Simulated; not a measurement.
`FB[SiH2]Cl`. Total charge 0; spin multiplicity 1.

```xyz
7

F     0.633   -1.617   -1.304
B     0.376   -0.339   -1.123
Si   -0.252    0.355    0.682
Cl   -0.414   -1.158    2.069
H     0.530    0.386   -2.071
H     0.708    1.365    1.202
H    -1.581    1.008    0.545
```

Problem. List the harmonic frequencies (cm⁻¹, unscaled) at PBE0-D4/def2-TZVP. (Estimate.)

Solution. The calculation gave: 75, 93, 362, 384, 511, 598, 680, 827, 842, 926, 1103, 1337, 2216, 2221, 2571.

Problem. Is this a minimum?

Solution. Yes, all 15 modes are real.

Problem. Give the ideal-gas thermochemistry at 298.15 K and 1 bar (rigid rotor, harmonic oscillator; point group Cs, symmetry number 1).

Solution. Zero-point energy 88.2 kJ/mol; H(298) − E = 105.8 kJ/mol; entropy 326.3 J/(mol·K), of which translation 165.8, rotation 111.4, vibration 49.1; G(298) − E = 8.5 kJ/mol. Modes under 100 cm⁻¹ are hindered rotations or soft bends, so the harmonic entropy is rough.

Problem. Rotational constants (cm⁻¹)?

Solution. 0.2466, 0.08265, 0.06327.

Wall-clock times of runs on this molecule (7 atoms): PBE0-D4/def2-TZVP relaxation, 22 s; PBE0-D4/def2-TZVP vibrational analysis, 77 s. They ran on 2 threads of Arm Neoverse V2. The hosts were shared, and the program was a development build.
